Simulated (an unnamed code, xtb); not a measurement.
One start relaxed at several levels (xtb for GFN2-xTB, else the unnamed code in def2-TZVP with def2 ECPs; the unnamed code runs restricted): ZrBr4, start shape: square pyramidal with the centre at the apex.

```xyz
5

Zr     0.3177     0.6735     0.7089
Br    -0.2249     1.8593    -2.0385
Br    -2.6967     0.3064     0.5446
Br     0.0660    -2.1961     1.6839
Br     2.5378    -0.6433    -0.8992
```
Charge 0, spin multiplicity 1.

The start has about C4v symmetry, which a relaxation tends to keep; saddle points are then followed down their imaginary modes, and whether a run stops on one can hang on numerical noise. Bonds are judged by distance (1.2 times the sum of covalent radii, 1.32 for bridging hydrogen, 1.5 where pieces are held stiffly; atoms across a flat four-ring of two O, N, S or halogen bridges, and doubly bridged s-block atoms, are not joined).

| level | first stationary point | lowering from it (kcal/mol) | final structure | point group | Br–Zr bonds (Å) | lowest mode (cm⁻¹) | rough cost (core-s, shared machine) |
|---|---|---|---|---|---|---|---|
| GFN2-xTB | first-order saddle, 34i cm⁻¹ | 19.5 | same bonds, tetrahedral | Td | 2.484 to 2.485 | 49 | - |
| PBE0-D3(BJ) | minimum | 0.0 | same bonds, tetrahedral | Td | 2.467 | 60 | 700 |
